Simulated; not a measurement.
Results of a calculation; reference values are marked as such.
All-electron atom: W in [Xe] 4f14 5d3.5 6s2 6p0.5 (fractional occupations, a model configuration).

Code: a radial shooting solver on a logarithmic mesh with Libxc functionals. Model: Dirac Kohn-Sham, LDA (Slater exchange, Perdew-Wang correlation), spin-unpolarised, spherical densities, finite nucleus; open shells fill j = l - 1/2 first; Fermi nuclear charge, rms radius 5.3658 fm.

Energy parts (hartree):
| part | energy |
|---|---|
| total | -16153.8817 |
| kinetic | 18186.5045 |
| electron-nucleus | -40347.4524 |
| Hartree | 6322.5191 |
| exchange-correlation | -315.4530 |

Orbitals (lengths in bohr, moments of r in powers of bohr; r(max) is where P^2 peaks):
orbital  occ.  eigenvalue (hartree)   r(max)
1s1/2       2             -2547.268  0.01147
2s1/2       2             -439.4691  0.06592
2p1/2       2             -420.4993  0.04897
2p3/2       4             -370.8445  0.05581
3s1/2       2             -101.2250   0.1857
3p1/2       2             -92.73212   0.1738
3p3/2       4             -81.99807   0.1879
3d3/2       4             -67.60458   0.1470
3d5/2       6             -65.26799   0.1509
4s1/2       2             -20.89301   0.4212
4p1/2       2             -17.36748   0.4208
4p3/2       4             -14.87110   0.4506
4d3/2       4              -9.05927   0.4471
4d5/2       6              -8.59922   0.4565
4f5/2       6              -1.32010   0.4254
4f7/2       8              -1.23772   0.4304
5s1/2       2              -2.95457   0.9627
5p1/2       2              -1.90530    1.032
5p3/2       4              -1.53999    1.117
5d3/2     3.5              -0.22731    1.462
5d5/2       0              -0.19912    1.511
6s1/2       2              -0.24093    2.611
6p1/2     0.5              -0.08476    3.360
6p3/2       0              -0.06404    3.747
7s1/2       0              -0.00832    8.625

The highest occupied level is 6p1/2 at -2.306 eV. The configuration is held as typed, so some empty levels lie below it. The density falls to 0.001 e/bohr^3 at r = 4.89 bohr.

The calculation behind this needed 0.23 s of wall time on one thread (processor not recorded).
